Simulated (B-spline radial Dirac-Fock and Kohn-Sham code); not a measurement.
## Kohn-Sham estimates against Dirac-Fock for the levels of Pa¹⁷⁺

System: Pa¹⁷⁺ in the configuration [Xe] 4f14 5d6.

The density-functional columns are spherical, spin-unpolarised Dirac-Kohn-Sham results without Breit or QED terms: −ε is minus the orbital energy of the initial state and ΔSCF the difference of two total energies. The reference in the last column comes from Dirac-Fock (average of configuration) total-energy differences with a finite nucleus, the Breit interaction including its frequency dependence, and self-energy and vacuum-polarisation corrections. All numbers are from a B-spline atomic structure program, in eV; a selection of levels is shown. For the 1s level of heavy atoms much of the gap between ΔSCF and the reference is the Breit and QED part, -708.2 eV here; for other levels the error of the functional can be larger.

```
level    LDA −ε  LDA ΔSCF  Dirac-Fock
    K  112881.0  113646.5    112942.9
   L1   21268.8   21422.8     21461.2
   L2   20539.6   20738.8     20660.7
   L3   16918.0   17075.5     17077.7
   M1    5593.0    5645.6      5714.6
   M2    5256.3    5312.8      5353.9
   M3    4424.0    4473.6      4522.8
   M4    3879.2    3937.6      3953.4
   M5    3709.0    3765.2      3786.1
   N1    1653.5    1681.0      1727.4
   N2    1501.3    1529.0      1564.8
   N3    1284.3    1310.0      1346.6
   N4    1038.7    1064.5      1085.9
   N5     998.5    1023.8      1045.6
   N6     675.7     701.7       702.2
   N7     665.2     691.0       692.1
   O1     601.4     617.6       627.7
   O2     541.0     556.8       560.0
   O3     485.5     500.1       504.9
 O4,5     387.5     401.0       399.4
```

Values without a named source are computed, but for edge energies of neutral atoms, which are taken from tables.
